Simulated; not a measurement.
Species: BBr3, charge 0, singlet. BBr3 (tribromoborane, SMILES BrB(Br)Br).
B3LYP-D3(BJ)/def2-TZVP minimum from the program:
```xyz
4

B      0.0000     0.0000     0.0000
Br    -1.5328    -1.1285    -0.1226
Br     0.0146     1.6884    -0.8872
Br     1.5182    -0.5599     1.0098
```

Quantity: atomisation energy (electronic, to ground-state atoms), in kcal/mol. UHF or UKS for unpaired electrons; spin-orbit terms are left out. Correlated methods leave the cores frozen (noble-gas shells, and filled d and f shells in the p block). No relativity. CBS(X,Y): correlation extrapolated as X^-3, Hartree-Fock from the larger set (Q,5: extrapolated as (X+1)exp(-9√X)). A bracket is a step between two methods taken in the basis named. For partners of very few electrons the exact lower level stands in for a higher one. Spin-orbit terms, left out, reach several kcal/mol for Br and I, and more for heavier atoms.

CCSD(T)/CBS(cc-pVQZ,cc-pV5Z) + [CCSDT(Q) - CCSD(T)]/cc-pVTZ gives 275.1 kcal/mol.

Q: What does PBE/def2-TZVPD give here, and how do the other levels compare?

A: PBE gives 288.6 kcal/mol, 13.5 kcal/mol above it. Differences of the others: r2SCAN/def2-TZVPD 11.4; PBE0/def2-TZVPD 6.9; CCSD(T)/CBS(cc-pVQZ,cc-pV5Z) 0.0 kcal/mol. Nearer than PBE: r2SCAN/def2-TZVPD, PBE0/def2-TZVPD, CCSD(T)/CBS(cc-pVQZ,cc-pV5Z).
